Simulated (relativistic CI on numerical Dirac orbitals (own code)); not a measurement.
# Inner-shell lines of No⁶⁹⁺

Method of calculation: Dirac-Coulomb-Breit CI, KLI orbitals optimised for each configuration, model QED, valence Slater integrals scaled by 0.9 (own radial code, finite nucleus).

CI space (outside the closed core [Ar]): 3d¹⁰4s²4p³, 3d⁹4s²4p⁴, 3d⁹4s²4p³4f, 3d⁹4s²4p³5p, 3d⁹4s4p⁵, 3d¹⁰4s4p⁴. Levels of other configurations are missing.

The table holds the strongest lines. The upper levels have an inner-shell vacancy. Auger decay, open to those above the ionisation limit, is not computed, and radiative decays to configurations outside the model are missing too. Absolute energies can be off by a few tenths of a per cent, and at this charge the scaling can make term splittings too narrow, so close lines can change order. LS names give the leading component, which can be well under half, for lower levels too. Brackets number the levels in order of energy.

| E (eV) | Upper | Lower | A (s⁻¹) | gA (s⁻¹) |
| --- | --- | --- | --- | --- |
| 4668.1 | 3d⁹4s²4p³4f ²D3/2 [73] | 3d¹⁰4s²4p³ ²P°3/2 [1] | 1.25e+15 | 5.01e+15 |
| 4668.4 | 3d⁹4s²4p³4f ²D5/2 [74] | 3d¹⁰4s²4p³ ²P°3/2 [1] | 1.24e+15 | 7.42e+15 |
| 4670.9 | 3d⁹4s²4p³4f ⁴P5/2 [247] | 3d¹⁰4s²4p³ ⁴S°3/2 [2] | 1.22e+15 | 7.33e+15 |
| 4671.4 | 3d⁹4s²4p³4f ²F7/2 [250] | 3d¹⁰4s²4p³ ²D°5/2 [3] | 1.24e+15 | 9.90e+15 |
| 4671.8 | 3d⁹4s²4p³4f ⁴P1/2 [75] | 3d¹⁰4s²4p³ ²P°3/2 [1] | 1.25e+15 | 2.50e+15 |
| 4671.8 | 3d⁹4s²4p³4f ²P1/2 [253] | 3d¹⁰4s²4p³ ²P°1/2 [4] | 1.25e+15 | 2.50e+15 |
| 4672.8 | 3d⁹4s²4p³4f ²D5/2 [251] | 3d¹⁰4s²4p³ ²D°5/2 [3] | 1.24e+15 | 7.43e+15 |
| 4673.0 | 3d⁹4s²4p³4f ²P3/2 [252] | 3d¹⁰4s²4p³ ²D°5/2 [3] | 1.22e+15 | 4.87e+15 |
| 4673.0 | 3d⁹4s²4p³4f ²D3/2 [254] | 3d¹⁰4s²4p³ ²P°1/2 [4] | 1.20e+15 | 4.81e+15 |
| 4673.3 | 3d⁹4s²4p³4f ⁴P3/2 [248] | 3d¹⁰4s²4p³ ⁴S°3/2 [2] | 1.22e+15 | 4.90e+15 |
| 4674.1 | 3d⁹4s²4p³4f ⁴P1/2 [249] | 3d¹⁰4s²4p³ ⁴S°3/2 [2] | 1.23e+15 | 2.46e+15 |
| 4674.2 | 3d⁹4s²4p³4f ²D5/2 [402] | 3d¹⁰4s²4p³ ²P°3/2 [8] | 1.26e+15 | 7.58e+15 |
| 4675.6 | 3d⁹4s²4p³4f ²P1/2 [403] | 3d¹⁰4s²4p³ ²P°3/2 [8] | 1.27e+15 | 2.54e+15 |
| 4677.4 | 3d⁹4s²4p³4f ²D3/2 [404] | 3d¹⁰4s²4p³ ²P°3/2 [8] | 1.26e+15 | 5.04e+15 |
| 4927.8 | 3d⁹4s²4p³4f ²D3/2 [103] | 3d¹⁰4s²4p³ ²P°3/2 [1] | 1.48e+15 | 5.93e+15 |
| 4927.9 | 3d⁹4s²4p³4f ²D5/2 [104] | 3d¹⁰4s²4p³ ²P°3/2 [1] | 1.00e+15 | 6.03e+15 |
| 4928.6 | 3d⁹4s²4p³4f ⁴F3/2 [321] | 3d¹⁰4s²4p³ ²P°1/2 [4] | 3.02e+14 | 1.21e+15 |
| 4930.7 | 3d⁹4s²4p³4f ⁴P3/2 [294] | 3d¹⁰4s²4p³ ⁴S°3/2 [2] | 1.00e+15 | 4.01e+15 |
| 4931.5 | 3d⁹4s²4p³4f ⁴P1/2 [106] | 3d¹⁰4s²4p³ ²P°3/2 [1] | 1.52e+15 | 3.03e+15 |
| 4931.7 | 3d⁹4s²4p³4f ²D5/2 [304] | 3d¹⁰4s²4p³ ²D°5/2 [3] | 3.37e+14 | 2.02e+15 |
| 4932.0 | 3d⁹4s²4p³4f ⁴P1/2 [295] | 3d¹⁰4s²4p³ ⁴S°3/2 [2] | 1.48e+15 | 2.96e+15 |
| 4932.1 | 3d⁹4s²4p³4f ²P3/2 [305] | 3d¹⁰4s²4p³ ²D°5/2 [3] | 4.20e+14 | 1.68e+15 |
| 4932.5 | 3d⁹4s²4p³4f ²F7/2 [306] | 3d¹⁰4s²4p³ ²D°5/2 [3] | 1.14e+15 | 9.14e+15 |
| 4933.6 | 3d⁹4s²4p³4f ²D5/2 [310] | 3d¹⁰4s²4p³ ²D°5/2 [3] | 4.71e+14 | 2.83e+15 |
| 4933.9 | 3d⁹4s²4p³4f ⁴P1/2 [440] | 3d¹⁰4s²4p³ ²P°3/2 [8] | 1.14e+15 | 2.29e+15 |
| 4934.3 | 3d⁹4s²4p³4f ²D3/2 [331] | 3d¹⁰4s²4p³ ²P°1/2 [4] | 4.75e+14 | 1.90e+15 |
| 4934.4 | 3d⁹4s²4p³4f ²D5/2 [109] | 3d¹⁰4s²4p³ ²P°3/2 [1] | 3.23e+14 | 1.94e+15 |
| 4934.7 | 3d⁹4s²4p³4f ⁴P5/2 [298] | 3d¹⁰4s²4p³ ⁴S°3/2 [2] | 1.17e+15 | 7.01e+15 |
| 4937.3 | 3d⁹4s²4p³4f ²P3/2 [318] | 3d¹⁰4s²4p³ ²D°5/2 [3] | 9.03e+14 | 3.61e+15 |
| 4938.1 | 3d⁹4s²4p³4f ²D3/2 [337] | 3d¹⁰4s²4p³ ²P°1/2 [4] | 3.69e+14 | 1.47e+15 |
| 4938.6 | 3d⁹4s²4p³4f ⁴P5/2 [445] | 3d¹⁰4s²4p³ ²P°3/2 [8] | 3.62e+14 | 2.17e+15 |
| 4939.5 | 3d⁹4s²4p³4f ²D5/2 [446] | 3d¹⁰4s²4p³ ²P°3/2 [8] | 1.12e+15 | 6.73e+15 |
| 4940.0 | 3d⁹4s²4p³4f ⁴F5/2 [323] | 3d¹⁰4s²4p³ ²D°5/2 [3] | 2.43e+14 | 1.46e+15 |
| 4940.1 | 3d⁹4s²4p³4f ²P3/2 [447] | 3d¹⁰4s²4p³ ²P°3/2 [8] | 1.22e+15 | 4.88e+15 |
| 4940.8 | 3d⁹4s²4p³4f ²P1/2 [341] | 3d¹⁰4s²4p³ ²P°1/2 [4] | 1.03e+15 | 2.06e+15 |

Run time: the calculation behind this took 1 s (wall time) on one thread (processor not recorded).
